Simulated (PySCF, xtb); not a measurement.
CH₈GeOSi, SMILES CO[SiH2][GeH3]. One conformer was computed; it need not be the lowest.

Harmonic wavenumbers (cm⁻¹) from GFN2-xTB (xtb) at its own minimum, in rising order: 48, 87, 112, 147, 268, 343, 352, 399, 490, 618, 712, 745, 788, 855, 899, 901, 1131, 1135, 1166, 1420, 1477, 1485, 1917, 1993, 2036, 2183, 2326, 2908, 2953, 2991.

Task: What does PySCF with PBE-D3(BJ)/def2-SVP give at its own minimum? (Estimate from the structure and the level; the computed values follow.)

Result: 55, 84, 102, 148, 228, 329, 337, 446, 560, 723, 735, 748, 835, 853, 864, 897, 1118, 1136, 1168, 1420, 1422, 1427, 2061, 2074, 2080, 2117, 2188, 2910, 2977, 3041. Paired by order, the mean absolute difference is 37 cm⁻¹ and the zero-point energies are 49.9 and 50.2 kcal/mol.
